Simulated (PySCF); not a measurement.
Isomers of C2H7F3NSi2 (doublet state), one GFN2-xTB conformer each. Single-point energies are computed at B3LYP/pcH-1 (PySCF, gas phase, no added dispersion term), electronic only. GFN2-xTB treats the open shell by occupation alone, and not every SCF solution was tested for stability.

```tsv
SMILES	GFN2-xTB relative energy (kcal/mol)
FC(F)(F)C[N][SiH2][SiH3]	10.8
[CH2][Si@H](N[SiH3])C(F)(F)F	14.1
FC(F)(F)CN[SiH][SiH3]	9.8
FC(F)(F)[CH]N[SiH2][SiH3]	15.0
FC(F)(F)CN[SiH2][SiH2]	9.6
C[Si](N[SiH3])C(F)(F)F	0.0
C[Si@@H]([N][SiH3])C(F)(F)F	6.9
C[Si@H](N[SiH2])C(F)(F)F	0.5
```

Conformers: `[F:1][C:2]([F:3])([F:4])[CH2:5][N:6][SiH2:7][SiH3:8]` (doublet state) with C2–C5–N6–Si7 7°, C5–N6–Si7–Si8 91°; `[CH2:1][Si@H:2]([NH:3][SiH3:4])[C:5]([F:6])([F:7])[F:8]` (doublet state) with H–C1–Si2–N3 153° and -27°, C1–Si2–N3–Si4 71°; `[F:1][C:2]([F:3])([F:4])[CH2:5][NH:6][SiH:7][SiH3:8]` (doublet state) with C2–C5–N6–Si7 -82°, C5–N6–Si7–Si8 -172°; `[F:1][C:2]([F:3])([F:4])[CH:5][NH:6][SiH2:7][SiH3:8]` (doublet state) with C2–C5–N6–Si7 175°, C5–N6–Si7–Si8 -57°; `[F:1][C:2]([F:3])([F:4])[CH2:5][NH:6][SiH2:7][SiH2:8]` (doublet state) with C2–C5–N6–Si7 -71°, C5–N6–Si7–Si8 -53°, N6–Si7–Si8–H -156° and 71°; `[CH3:1][Si:2]([NH:3][SiH3:4])[C:5]([F:6])([F:7])[F:8]` (doublet state) with C1–Si2–N3–Si4 42°; `[CH3:1][Si@H:2]([NH:3][SiH2:4])[C:5]([F:6])([F:7])[F:8]` (doublet state) with C1–Si2–N3–Si4 50°, Si2–N3–Si4–H 142° and 17°.

Q: What does B3LYP/pcH-1 give for the same structures?

A: 
```
                      SMILES  B3LYP/pcH-1 E (Eh)  B3LYP/pcH-1 (kcal/mol)  GFN2-xTB (kcal/mol)  point group
    C[Si@H](N[SiH2])C(F)(F)F         -1013.75660                     0.0                  0.5           C1
      C[Si](N[SiH3])C(F)(F)F         -1013.75479                     1.1                  0.0           C1
[CH2][Si@H](N[SiH3])C(F)(F)F         -1013.73333                    14.6                 14.1           C1
 C[Si@@H]([N][SiH3])C(F)(F)F         -1013.72290                    21.1                  6.9           C1
       FC(F)(F)CN[SiH][SiH3]         -1013.71728                    24.7                  9.8           C1
      FC(F)(F)CN[SiH2][SiH2]         -1013.71086                    28.7                  9.6           C1
   FC(F)(F)[CH]N[SiH2][SiH3]         -1013.70804                    30.5                 15.0           C1
    FC(F)(F)C[N][SiH2][SiH3]         -1013.68462                    45.2                 10.8           C1
```

GFN2-xTB puts C[Si](N[SiH3])C(F)(F)F lowest instead; measured from each level's own lowest isomer, the values differ by up to 34.4 kcal/mol (FC(F)(F)C[N][SiH2][SiH3]: 10.8 against 45.2). As drawn, the lowest has an N–H bond and an Si–C bond, which the highest lacks; the highest has an Si–Si bond, which the lowest lacks. Neighbours under 5.0 kcal/mol apart (C[Si@H](N[SiH2])C(F)(F)F and C[Si](N[SiH3])C(F)(F)F; C[Si@@H]([N][SiH3])C(F)(F)F and FC(F)(F)CN[SiH][SiH3]; FC(F)(F)CN[SiH][SiH3] and FC(F)(F)CN[SiH2][SiH2]; FC(F)(F)CN[SiH2][SiH2] and FC(F)(F)[CH]N[SiH2][SiH3]) can change places with a better method, another conformer or zero-point energy.

Q: As an exercise, what shares would exp(−E/RT) give at 1000 K from these electronic energies alone (no entropy, no degeneracies)?

A: RT = 1.987 kcal/mol: C[Si@H](N[SiH2])C(F)(F)F 63.8 %, C[Si](N[SiH3])C(F)(F)F 36.1 %, [CH2][Si@H](N[SiH3])C(F)(F)F under 0.1 %, C[Si@@H]([N][SiH3])C(F)(F)F under 0.1 %, FC(F)(F)CN[SiH][SiH3] under 0.1 %, FC(F)(F)CN[SiH2][SiH2] under 0.1 %, FC(F)(F)[CH]N[SiH2][SiH3] under 0.1 %, FC(F)(F)C[N][SiH2][SiH3] under 0.1 %.

Run times: 8 timed runs behind this (inputs of 15 atoms) took 1.7 to 2.7 min of wall time each (median 2.1 min), on one thread of various Arm Neoverse and Intel Xeon processors. The hosts were shared, so the times are rough.
